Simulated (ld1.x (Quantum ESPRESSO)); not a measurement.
## Logarithmic derivatives: Zr (Z = 40), TM

```json
{"Element": "zirconium (Zr)", "Generator": "ld1.x (Quantum ESPRESSO) 7.5", "Type": "norm-conserving Troullier–Martins (Kleinman–Bylander form)", "Functional": "LDA (PZ)", "Relativity": "scalar-relativistic", "Frozen core": "[Ar] 3d10", "Valence charge": "12", "Reference configuration": "4s2 4p6 4d2 5s2 5p0", "Partial waves": "4s (bound): rc 2.10 bohr; 4p (bound): rc 1.60 bohr; 4d (bound): rc 1.90 bohr", "Local potential": "the d channel", "Core correction": "Bessel-smoothed model core, default radius (core density twice the valence density)"}
```

Occupied shells without a wave of their own: 5s. They enter only through the test configuration that unscreens the potential, and ld1.x also counts them in the model core charge.

The phase is arctan(r·u′/u) with u = r·R(r), unwrapped; energies in Ry, scanned from -6 to 5 Ry. A pole is an energy at which the radial function vanishes at the test radius. The pseudo phase is shifted by a multiple of π to meet the all-electron one at the reference energy, and phase errors are pseudo minus all-electron; the curves can meet again beyond the range given. Levels narrower than the energy grid can be missing from the lists of poles.

```
channel  radius (bohr)  reference energy (Ry)  poles, all-electron  poles, pseudo  unbroken range about the reference energy with phases within 0.05 rad  phase error 1 Ry above the reference energy (rad)
      s           2.29                  -4.01                -3.78    -3.78, 2.98                                                             below -0.7                                             -0.002
      p           2.29                  -2.39                -1.95          -1.95                                                        the whole range                                             +0.000
      d           2.29                  -0.27                 0.98           0.98                                                        the whole range                                             +0.000
```

The potential misses its own reference levels by up to 0.4 eV. ld1.x takes every shell without a wave as core, so the model core holds the 5s electrons as well and exchange and correlation see them twice. This cancels in the reference configuration, but the file is broken for other ones, and its errors say nothing about a proper core correction.

Phases in the d channel:

```tsv
E (Ry)	all-electron	pseudo
-6.00	1.385	1.385
-5.74	1.381	1.381
-5.48	1.376	1.376
-5.22	1.370	1.370
-4.96	1.364	1.364
-4.70	1.358	1.358
-4.44	1.351	1.350
-4.18	1.342	1.342
-3.92	1.333	1.333
-3.66	1.323	1.323
-3.40	1.312	1.312
-3.14	1.298	1.298
-2.88	1.282	1.282
-2.62	1.263	1.263
-2.36	1.239	1.239
-2.10	1.209	1.209
-1.84	1.169	1.169
-1.58	1.114	1.113
-1.32	1.031	1.031
-1.06	0.894	0.894
-0.80	0.634	0.634
-0.54	0.102	0.102
-0.28	-0.632	-0.632
-0.02	-1.091	-1.091
0.24	-1.315	-1.315
0.50	-1.440	-1.440
0.76	-1.520	-1.520
1.02	-1.578	-1.578
1.28	-1.623	-1.623
1.54	-1.662	-1.662
1.80	-1.697	-1.697
2.06	-1.732	-1.732
2.32	-1.767	-1.767
2.58	-1.806	-1.806
2.84	-1.850	-1.850
3.10	-1.903	-1.903
3.36	-1.972	-1.971
3.62	-2.065	-2.064
3.88	-2.200	-2.199
4.14	-2.409	-2.408
4.40	-2.743	-2.741
4.66	-3.210	-3.207
4.92	-3.664	-3.662
```

Cost: the calculation behind this needed 3.5 s of wall time on one thread (processor not recorded).
